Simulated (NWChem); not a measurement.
Al$_{2}$H$_{6}$; SMILES of its parts [AlH3].[AlH3]

```xyz
8

Al     0.0000     1.3158     0.0000
Al     0.0000    -1.3158     0.0000
H      0.0000     0.0000     1.1491
H      1.4223     2.0025     0.0000
H     -1.4223     2.0025     0.0000
H      0.0000     0.0000    -1.1491
H      1.4223    -2.0025     0.0000
H     -1.4223    -2.0025     0.0000
```
Atoms are numbered in this order, from 1.

All runs: NWChem. Coordinates come from a B3LYP/6-31G* (spherical d) optimisation. Ions are spin-unrestricted doublets at the neutral geometry; other ion states weren't tried. Functional: LC-ωPBE (HJS hole) with def2-SVP; rows give the range parameter ω in 1/bohr.

For range parameter (1/bohr) 0.40:

| Quantity | Value |
|---|---|
| vertical ionisation energy, ΔSCF (eV) | 11.53 |
| −ε(HOMO) (eV) | 11.46 |

Estimate the same quantities for range parameter (1/bohr) 0.20.


- vertical ionisation energy, ΔSCF (eV): 10.69
- −ε(HOMO) (eV): 9.99
